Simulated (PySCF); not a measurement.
A PySCF script (with the pyscf-properties extension) for the NMR shieldings of `CCCBN`, C3H10BN, on a PBE0-D3(BJ)/def2-SVP geometry:

```python
import basis_set_exchange as bse
import numpy as np
from pyscf import gto, dft
from pyscf.prop import nmr

atoms = """
C    -2.139883    0.509792    0.057886
C    -0.672019    0.403550    0.443694
C     0.125965   -0.565432   -0.421914
B     1.659850   -0.741038   -0.098152
N     2.287909   -0.043455    0.931793
H    -2.252412    0.849200   -0.984708
H    -2.685651    1.218380    0.700407
H    -2.642319   -0.467939    0.137753
H    -0.598913    0.096433    1.503143
H    -0.211953    1.407453    0.392614
H    -0.337462   -1.570889   -0.392420
H     0.046513   -0.275445   -1.487992
H     2.343096   -1.502650   -0.753484
H     1.802992    0.608685    1.535823
H     3.268983   -0.147585    1.152011
"""
names = dict.fromkeys(["C", "B", "N", "H"], "pcSseg-2")
basis = {el: gto.basis.parse(bse.get_basis(n, elements=[el], fmt="nwchem")) for el, n in names.items()}
mol = gto.M(atom=atoms, basis=basis, charge=0, verbose=0)
mf = dft.RKS(mol, xc="PBE0")
mf.grids.level = 2
mf.grids.alignment = dft.numint.BLKSIZE   # the property module wants whole blocks of grid points
mf.conv_tol = 1e-9
mf.kernel()

calc = nmr.RKS(mf)   # GIAO
C = mf.mo_coeff
Co = C[:, mf.mo_occ > 0]
resp = mf.gen_response(singlet=True, hermi=2)
def vind(x):   # induced exchange potential for any number of trial vectors
    d = np.einsum("pi,xij,qj->xpq", C, 2 * x.reshape(-1, C.shape[1], Co.shape[1]), Co, optimize=True)
    return np.einsum("xpq,pi,qj->xij", resp(d - d.transpose(0, 2, 1)), C, Co, optimize=True).ravel()
mo1, _ = nmr.rhf.solve_mo1(calc, with_cphf=vind)
sigma = calc.kernel(mo1)
for i, s in enumerate(sigma):   # ppm
    print("%2d %-2s %9.2f" % (i, mol.atom_pure_symbol(i), np.trace(s) / 3))
```

Q: What does it print?

A: 
```
 0 C     164.65
 1 C     163.64
 2 C     157.09
 3 B      55.25
 4 N     155.26
 5 H      30.38
 6 H      30.06
 7 H      30.38
 8 H      29.99
 9 H      29.99
10 H      30.31
11 H      30.32
12 H      26.16
13 H      27.25
14 H      27.25
```

These numbers come from an equivalent density-fitted implementation of the same equations, which agrees with the script to about 0.01 ppm for H and up to a few tenths of a ppm for heavy atoms, so last digits may differ.

Size and cost of the density-fitted run: 320 basis functions, 81 s wall time on 1 thread of an Arm Neoverse N1, shared host; peak memory 1.3 GiB.
